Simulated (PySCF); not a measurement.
Isomers of C7H14N2, mass 126.116 u with the commonest isotopes. Method: PBE0/pcSseg-1 in PySCF (dipole) on a GFN2-xTB geometry, gas phase. One conformer each, none proved a minimum here; rigid rotors.

Problem. Order these by out-of-plane moment Σ m c² = (Ia + Ib − Ic)/2, smallest first.
A. `[CH2:1]=[CH:2][N:3]([CH3:4])[N:5]1[CH2:6][CH2:7][CH2:8][CH2:9]1` with C1–C2–N3–C4 10°, C2–N3–N5–C6 -58°, N3–N5–C6–C7 144°, N5–C6–C7–C8 -33°, C6–C7–C8–C9 38°, C7–C8–C9–N5 -30°
B. `[CH2:1]=[CH:2][N:3]([CH:4]1[CH2:5][CH2:6]1)[N:7]([CH3:8])[CH3:9]` with C1–C2–N3–C4 -13°, C2–N3–C4–C5 90°, C2–N3–N7–C8 -71°
C. `[CH2:1]=[CH:2][CH2:3][N:4]1[CH2:5][CH2:6][CH2:7][N:8]1[CH3:9]` with C1–C2–C3–N4 -136°, C2–C3–N4–C5 75°, C3–N4–C5–C6 93°, N4–C5–C6–C7 12°, C5–C6–C7–N8 8°, C6–C7–N8–C9 96°
D. `[CH2:1]=[CH:2][C@@H:3]1[CH2:4][CH2:5][N:6]([CH2:7][CH3:8])[NH:9]1` with C1–C2–C3–C4 -120°, C5–N6–C7–C8 -178°, C2–C3–C4–C5 -121°, C3–C4–C5–N6 -21°, C4–C5–N6–C7 -87°, C5–N6–N9–C3 -34°
E. `[CH2:1]=[CH:2]/[CH:3]=[N:4]/[NH:5][CH2:6][CH2:7][CH2:8][CH3:9]` with C1–C2–C3–N4 179°, C3–N4–N5–C6 161°, N4–N5–C6–C7 -77°, N5–C6–C7–C8 -64°, C6–C7–C8–C9 -175°
F. `[CH2:1]1[CH2:2][CH:3]([NH:4][NH:5][CH:6]2[CH2:7][CH2:8]2)[CH2:9]1` with C2–C3–N4–N5 170°, C3–N4–N5–C6 87°, N4–N5–C6–C7 147°, C9–C1–C2–C3 11°, C1–C2–C3–N4 -127°, N5–C6–C7–C8 -111°, C2–C3–C9–C1 11°

Solution. F (28.09 u·Å²), E (32.90 u·Å²), D (36.02 u·Å²), C (49.20 u·Å²), B (60.35 u·Å²), A (65.51 u·Å²).

Problem. Order these by rotational constant C, largest first.
A. `[CH2:1]=[CH:2][CH2:3][N:4]1[CH2:5][CH2:6][CH2:7][N:8]1[CH3:9]` with C1–C2–C3–N4 -136°, C2–C3–N4–C5 75°, C3–N4–C5–C6 93°, N4–C5–C6–C7 12°, C5–C6–C7–N8 8°, C6–C7–N8–C9 96°
B. `[CH2:1]=[CH:2][C@@H:3]1[CH2:4][CH2:5][N:6]([CH2:7][CH3:8])[NH:9]1` with C1–C2–C3–C4 -120°, C5–N6–C7–C8 -178°, C2–C3–C4–C5 -121°, C3–C4–C5–N6 -21°, C4–C5–N6–C7 -87°, C5–N6–N9–C3 -34°
C. `[CH2:1]1[CH2:2][CH:3]([NH:4][NH:5][CH:6]2[CH2:7][CH2:8]2)[CH2:9]1` with C2–C3–N4–N5 170°, C3–N4–N5–C6 87°, N4–N5–C6–C7 147°, C9–C1–C2–C3 11°, C1–C2–C3–N4 -127°, N5–C6–C7–C8 -111°, C2–C3–C9–C1 11°
D. `[CH2:1]=[CH:2][N:3]([CH3:4])[N:5]1[CH2:6][CH2:7][CH2:8][CH2:9]1` with C1–C2–N3–C4 10°, C2–N3–N5–C6 -58°, N3–N5–C6–C7 144°, N5–C6–C7–C8 -33°, C6–C7–C8–C9 38°, C7–C8–C9–N5 -30°
E. `[CH2:1]=[CH:2]/[CH:3]=[N:4]/[NH:5][CH2:6][CH2:7][CH2:8][CH3:9]` with C1–C2–C3–N4 179°, C3–N4–N5–C6 161°, N4–N5–C6–C7 -77°, N5–C6–C7–C8 -64°, C6–C7–C8–C9 -175°
F. `[CH2:1]=[CH:2][N:3]([CH:4]1[CH2:5][CH2:6]1)[N:7]([CH3:8])[CH3:9]` with C1–C2–N3–C4 -13°, C2–N3–C4–C5 90°, C2–N3–N7–C8 -71°

Solution. F (1052 MHz), D (1015 MHz), A (929.0 MHz), B (864.9 MHz), C (683.6 MHz), E (542.5 MHz).

Problem. Order these by rotational constant B, smallest first.
A. `[CH2:1]=[CH:2][N:3]([CH2:4][CH2:5][CH3:6])/[N:7]=[CH:8]\[CH3:9]` with C1–C2–N3–C4 14°, C2–N3–C4–C5 152°, N3–C4–C5–C6 -64°, C2–N3–N7–C8 10°
B. `[CH2:1]=[CH:2][N:3]([CH3:4])[N:5]1[CH2:6][CH2:7][CH2:8][CH2:9]1` with C1–C2–N3–C4 10°, C2–N3–N5–C6 -58°, N3–N5–C6–C7 144°, N5–C6–C7–C8 -33°, C6–C7–C8–C9 38°, C7–C8–C9–N5 -30°
C. `[CH2:1]=[CH:2][N:3]([CH:4]1[CH2:5][CH2:6]1)[N:7]([CH3:8])[CH3:9]` with C1–C2–N3–C4 -13°, C2–N3–C4–C5 90°, C2–N3–N7–C8 -71°
D. `[CH2:1]=[CH:2]/[CH:3]=[N:4]/[NH:5][CH2:6][CH2:7][CH2:8][CH3:9]` with C1–C2–C3–N4 179°, C3–N4–N5–C6 161°, N4–N5–C6–C7 -77°, N5–C6–C7–C8 -64°, C6–C7–C8–C9 -175°
E. `[CH2:1]1[CH2:2][CH:3]([NH:4][NH:5][CH:6]2[CH2:7][CH2:8]2)[CH2:9]1` with C2–C3–N4–N5 170°, C3–N4–N5–C6 87°, N4–N5–C6–C7 147°, C9–C1–C2–C3 11°, C1–C2–C3–N4 -127°, N5–C6–C7–C8 -111°, C2–C3–C9–C1 11°
F. `[CH2:1]=[CH:2][CH2:3][N:4]1[CH2:5][CH2:6][CH2:7][N:8]1[CH3:9]` with C1–C2–C3–N4 -136°, C2–C3–N4–C5 75°, C3–N4–C5–C6 93°, N4–C5–C6–C7 12°, C5–C6–C7–N8 8°, C6–C7–N8–C9 96°

Solution. D (606.8 MHz), E (722.8 MHz), F (1052 MHz), B (1094 MHz), A (1230 MHz), C (1469 MHz).

| SMILES | point group | Ia (u·Å²) | Ib (u·Å²) | Ic (u·Å²) | κ | μa (D) | μb (D) | μc (D) |
| --- | --- | --- | --- | --- | --- | --- | --- | --- |
| C=C/C=N/NCCCC | C1 | 164.55 | 832.82 | 931.57 | -0.95 | 1.76 | 0.40 | 1.24 |
| C1CC(NNC2CC2)C1 | C1 | 96.26 | 699.15 | 739.24 | -0.98 | 1.14 | 0.93 | 0.49 |
| C=CCN1CCCN1C | C1 | 161.99 | 480.41 | 544.00 | -0.89 | 0.69 | 1.20 | 0.11 |
| C=C[C@@H]1CCN(CC)N1 | C1 | 168.23 | 488.15 | 584.33 | -0.84 | 0.94 | 1.27 | 0.58 |
| C=CN(C1CC1)N(C)C | C1 | 257.21 | 344.05 | 480.55 | -0.09 | 1.07 | 0.77 | 0.18 |
| C=CN(C)N1CCCC1 | C1 | 166.95 | 461.79 | 497.72 | -0.92 | 1.44 | 0.06 | 0.26 |
| C=CN(CCC)/N=C\C | C1 | 256.51 | 410.73 | 595.59 | -0.32 | 0.81 | 0.12 | 0.14 |

Time and hardware: 7 timed runs behind this (PBE0/pcSseg-1 NMR shielding; inputs of 23 atoms) took 40 s to 2.8 min of wall time each (median 2.1 min), on one thread of Arm Neoverse V1 or Arm Neoverse V2 (where recorded). Some hosts were shared, so the times are rough.
